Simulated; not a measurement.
Species: buckled As flake of 7 rings (charge 0, multiplicity 1).

All values below come from PBE-D3(BJ)/def2-SVP run with an electronic-structure code. No frequencies were computed at this level.

Input:
```yaml
crystal:
  periodic: [false, false, false]
  atoms:
    - { symbol: As, position_ang: [-5.5612, -1.0611, -0.1046] }
    - { symbol: As, position_ang: [-5.3906, 1.0919, -1.2381] }
    - { symbol: As, position_ang: [-3.7513, 2.056, 0.3286] }
    - { symbol: As, position_ang: [-3.6322, 4.2892, -0.7047] }
    - { symbol: As, position_ang: [-1.925, 5.1858, 0.7947] }
    - { symbol: As, position_ang: [0.0082, 4.2873, -0.4372] }
    - { symbol: As, position_ang: [1.7669, 5.2391, 0.9979] }
    - { symbol: As, position_ang: [3.6486, 4.2188, -0.1793] }
    - { symbol: As, position_ang: [3.6074, 2.0974, 1.0682] }
    - { symbol: As, position_ang: [5.5507, 1.0709, -0.0525] }
    - { symbol: As, position_ang: [5.4443, -1.086, 1.0849] }
    - { symbol: As, position_ang: [3.7411, -2.0918, -0.3827] }
    - { symbol: As, position_ang: [3.6362, -4.2642, 0.7761] }
    - { symbol: As, position_ang: [1.8967, -5.2479, -0.6293] }
    - { symbol: As, position_ang: [-0.031, -4.2405, 0.5374] }
    - { symbol: As, position_ang: [-1.7594, -5.2676, -0.8863] }
    - { symbol: As, position_ang: [-3.6759, -4.1952, 0.1805] }
    - { symbol: As, position_ang: [-3.5809, -2.11, -1.1317] }
    - { symbol: As, position_ang: [-1.9051, -1.0635, 0.3932] }
    - { symbol: As, position_ang: [-1.7627, 1.1015, -0.8429] }
    - { symbol: As, position_ang: [-0.0725, 2.0809, 0.7192] }
    - { symbol: As, position_ang: [1.9035, 1.0766, -0.446] }
    - { symbol: As, position_ang: [1.7779, -1.0826, 0.792] }
    - { symbol: As, position_ang: [0.083, -2.0934, -0.7351] }
    - { symbol: H, position_ang: [-6.4635, -1.6373, -1.2243] }
    - { symbol: H, position_ang: [-6.5503, 1.6671, -0.3986] }
    - { symbol: H, position_ang: [-4.7679, 4.7856, 0.219] }
    - { symbol: H, position_ang: [-1.8648, 6.4995, -0.0086] }
    - { symbol: H, position_ang: [1.8435, 6.4939, 0.1051] }
    - { symbol: H, position_ang: [4.6559, 4.8286, 0.8189] }
    - { symbol: H, position_ang: [6.496, 1.6439, 1.0226] }
    - { symbol: H, position_ang: [6.5658, -1.6539, 0.1908] }
    - { symbol: H, position_ang: [4.7469, -4.8218, -0.1396] }
    - { symbol: H, position_ang: [1.8141, -6.4918, 0.2779] }
    - { symbol: H, position_ang: [-1.8457, -6.476, 0.072] }
    - { symbol: H, position_ang: [-4.6465, -4.8293, -0.8376] }
basis:
  gaussian: { orbitals: def2-svp }
hamiltonian:
  xc: pbe
  dispersion: d3bj
relax:
  max_steps: 150
  f_tol: 0.02
scf:
  lower_state_search: "off"
```

Output:

```
Functional definition: PBE
these checks for a lower state are left out or cut short: stability, starts, cluster_reference, orbital_swaps, neighbouring_geometries, increment
9408 factors; their error is unknown
mean field evaluation 1: about -1460002.7065 eV, gradient 5.7e1 eV
mean field evaluation 2: about -1460000.3160 eV, gradient 6.0e1 eV
mean field evaluation 4: about -1460006.3669 eV, gradient 7.2e0 eV
mean field evaluation 8: about -1460006.4854 eV, gradient 8.0e-1 eV
mean field evaluation 16: about -1460005.6608 eV, gradient 2.7e-3 eV
mean field -1460005.66079293 eV, -53654.2184067595 hartree, gradient 7.8e-6 eV, S^2 0.000000; 0 other end points of the search recorded, 0 dependent functions left out
reference -1460005.66086836 eV, -53654.2184095315 hartree; 402, 402 occupied and 426, 426 virtual orbitals, 9408 factors
relax step   1: F+E_penalty+E_count = -1460009.29929526 eV  Δ(F+E_penalty+E_count) = +0.000e0 eV  max|allowed force component| = 1.055e0 eV/Å  Δτ_max = 0.0000 Å  (22 SCF iters, accepted)
these checks for a lower state are left out or cut short: stability, starts, cluster_reference, orbital_swaps, neighbouring_geometries, increment
9408 factors; their error is unknown
mean field evaluation 32: about -1460005.8181 eV, gradient 2.9e-6 eV
mean field -1460005.81805686 eV, -53654.2241861022 hartree, gradient 2.9e-6 eV, S^2 0.000000; 0 other end points of the search recorded, 0 dependent functions left out
reference -1460005.81813213 eV, -53654.2241888683 hartree; 402, 402 occupied and 426, 426 virtual orbitals, 9408 factors
relax step   2: F+E_penalty+E_count = -1460009.56610237 eV  Δ(F+E_penalty+E_count) = -2.668e-1 eV  max|allowed force component| = 1.064e0 eV/Å  Δτ_max = 0.1943 Å  (26 SCF iters, accepted)
these checks for a lower state are left out or cut short: stability, starts, cluster_reference, orbital_swaps, neighbouring_geometries, increment
9408 factors; their error is unknown
mean field -1460006.16547658 eV, -53654.2369535415 hartree, gradient 2.3e-6 eV, S^2 0.000000; 0 other end points of the search recorded, 0 dependent functions left out
reference -1460006.16555099 eV, -53654.2369562760 hartree; 402, 402 occupied and 426, 426 virtual orbitals, 9408 factors
relax step   3: F+E_penalty+E_count = -1460009.93433013 eV  Δ(F+E_penalty+E_count) = -3.682e-1 eV  max|allowed force component| = 7.833e-2 eV/Å  Δτ_max = 0.1350 Å  (22 SCF iters, accepted)
these checks for a lower state are left out or cut short: stability, starts, cluster_reference, orbital_swaps, neighbouring_geometries, increment
9408 factors; their error is unknown
mean field -1460006.20603329 eV, -53654.2384439730 hartree, gradient 1.8e-6 eV, S^2 0.000000; 0 other end points of the search recorded, 0 dependent functions left out
reference -1460006.20610791 eV, -53654.2384467155 hartree; 402, 402 occupied and 426, 426 virtual orbitals, 9408 factors
relax step   4: F+E_penalty+E_count = -1460009.96181194 eV  Δ(F+E_penalty+E_count) = -2.748e-2 eV  max|allowed force component| = 6.023e-2 eV/Å  Δτ_max = 0.0623 Å  (21 SCF iters, accepted)
these checks for a lower state are left out or cut short: stability, starts, cluster_reference, orbital_swaps, neighbouring_geometries, increment
9408 factors; their error is unknown
mean field -1460006.21437450 eV, -53654.2387505071 hartree, gradient 2.3e-6 eV, S^2 0.000000; 0 other end points of the search recorded, 0 dependent functions left out
reference -1460006.21444908 eV, -53654.2387532476 hartree; 402, 402 occupied and 426, 426 virtual orbitals, 9408 factors
relax step   5: F+E_penalty+E_count = -1460009.96819308 eV  Δ(F+E_penalty+E_count) = -6.381e-3 eV  max|allowed force component| = 8.702e-3 eV/Å  Δτ_max = 0.0531 Å  (21 SCF iters, accepted)
these checks for a lower state are left out or cut short: stability, starts, cluster_reference, orbital_swaps, neighbouring_geometries, increment
9408 factors; their error is unknown
mean field -1460006.21524303 eV, -53654.2387824249 hartree, gradient 2.2e-6 eV, S^2 0.000000; 0 other end points of the search recorded, 0 dependent functions left out
reference -1460006.21531758 eV, -53654.2387851646 hartree; 402, 402 occupied and 426, 426 virtual orbitals, 9408 factors
relax step   6: F+E_penalty+E_count = -1460009.96878354 eV  Δ(F+E_penalty+E_count) = -5.905e-4 eV  max|allowed force component| = 6.726e-3 eV/Å  Δτ_max = 0.0242 Å  (21 SCF iters, accepted)
Total energy: -1460009.96885809 eV, -53654.3767252340 hartree
Atom 0 at    -5.429657    -1.076397     0.046076 Å, force     0.002417    -0.000662     0.006433 eV/Å
Atom 1 at    -5.265514     1.082309    -1.203501 Å, force    -0.006669    -0.002049    -0.003469 eV/Å
Atom 2 at    -3.638178     2.014704     0.442315 Å, force     0.006726    -0.000083     0.001592 eV/Å
Atom 3 at    -3.542673     4.173210    -0.806635 Å, force     0.000052    -0.002569    -0.004654 eV/Å
Atom 4 at    -1.857593     5.127869     0.773804 Å, force    -0.003939     0.004568     0.002246 eV/Å
Atom 5 at     0.039382     4.153777    -0.521817 Å, force     0.002233    -0.006326    -0.002578 eV/Å
Atom 6 at     1.694356     5.149769     1.057848 Å, force    -0.000679     0.001109     0.005376 eV/Å
Atom 7 at     3.621982     4.159910    -0.188347 Å, force     0.000540     0.001896    -0.004375 eV/Å
Atom 8 at     3.484150     2.031685     1.107295 Å, force    -0.004846    -0.002241     0.002368 eV/Å
Atom 9 at     5.414198     1.079292    -0.155314 Å, force     0.001422    -0.000145    -0.004496 eV/Å
Atom 10 at     5.299867    -1.070938     1.114230 Å, force     0.003164    -0.000107     0.004687 eV/Å
Atom 11 at     3.626567    -2.033313    -0.467725 Å, force    -0.004909     0.002755    -0.001127 eV/Å
Atom 12 at     3.544051    -4.150408     0.851071 Å, force    -0.000749    -0.002635     0.003856 eV/Å
Atom 13 at     1.847064    -5.159638    -0.682190 Å, force     0.004023    -0.000110    -0.003771 eV/Å
Atom 14 at    -0.049600    -4.136614     0.576738 Å, force    -0.002179     0.001714     0.001453 eV/Å
Atom 15 at    -1.691614    -5.175170    -0.990109 Å, force     0.000266     0.003045    -0.005200 eV/Å
Atom 16 at    -3.636997    -4.140453     0.190734 Å, force     0.001027    -0.006350     0.003635 eV/Å
Atom 17 at    -3.462764    -2.042156    -1.148977 Å, force     0.001524     0.003534    -0.001956 eV/Å
Atom 18 at    -1.847205    -1.054851     0.479452 Å, force     0.000360     0.000109     0.001944 eV/Å
Atom 19 at    -1.711638     1.065494    -0.832112 Å, force    -0.000627    -0.000743    -0.001802 eV/Å
Atom 20 at    -0.069883     2.027917     0.783546 Å, force    -0.001129     0.000168     0.001899 eV/Å
Atom 21 at     1.839408     1.060070    -0.500971 Å, force     0.000531    -0.001472    -0.000918 eV/Å
Atom 22 at     1.721004    -1.056804     0.817767 Å, force    -0.000392    -0.000473     0.002295 eV/Å
Atom 23 at     0.071601    -2.041833    -0.777585 Å, force     0.001334     0.000965    -0.001594 eV/Å
Atom 24 at    -6.381826    -1.666187    -1.025667 Å, force    -0.000533    -0.000062    -0.000566 eV/Å
Atom 25 at    -6.449350     1.674895    -0.397096 Å, force    -0.000595     0.001908     0.004101 eV/Å
Atom 26 at    -4.711611     4.729009     0.046544 Å, force     0.000427     0.000666     0.000160 eV/Å
Atom 27 at    -1.773313     6.435711    -0.054008 Å, force     0.000645     0.001548    -0.003713 eV/Å
Atom 28 at     1.755752     6.439345     0.199795 Å, force     0.000421     0.000705    -0.002068 eV/Å
Atom 29 at     4.627259     4.737618     0.840385 Å, force     0.001815     0.000471     0.003710 eV/Å
Atom 30 at     6.402657     1.676323     0.878894 Å, force     0.000058     0.000316     0.002010 eV/Å
Atom 31 at     6.458291    -1.668354     0.275105 Å, force     0.000135    -0.001167    -0.003220 eV/Å
Atom 32 at     4.704372    -4.737421     0.007076 Å, force     0.000708     0.000754    -0.001104 eV/Å
Atom 33 at     1.762680    -6.433784     0.196743 Å, force    -0.001535    -0.000488     0.002146 eV/Å
Atom 34 at    -1.771459    -6.434596    -0.089656 Å, force     0.000758     0.000225     0.000352 eV/Å
Atom 35 at    -4.623564    -4.739892    -0.843806 Å, force    -0.001804     0.001224    -0.003650 eV/Å
Dipole moment:     0.002205     0.013021     0.001148 e Å
Checks for a lower state left out: stability, starts, cluster_reference, orbital_swaps, neighbouring_geometries, increment
```

Cost: very roughly 17 core-minutes.
